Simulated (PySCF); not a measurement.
## Electron correlation in Np²⁺ (neptunium, charge +2)

[Rn] 5f5, one real determinant. Computed with PySCF 2.14 in cc-pVDZ-X2C (9s8p6d4f1g, 100 functions), with the spin-free X2C one-electron Hamiltonian (Gaussian nucleus). Frozen: [Xe] 4f14 5d10; 13 electrons correlated.

| level | correlation energy (mhartree) |
| --- | --- |
| CCSD | -345.07 |
| (T) | -11.85 |
| CCSD(T) | -356.92 |

Diagnostics: T1 = 0.0080, D1 = 0.0177, largest double amplitude 0.045.

**Question.** Is a single reference adequate?

**Answer.** Yes, within this model without spin-orbit coupling: T1 lies below 0.03 and no double amplitude reaches 0.07.

The reference is one real determinant that mixes LS terms of this configuration.
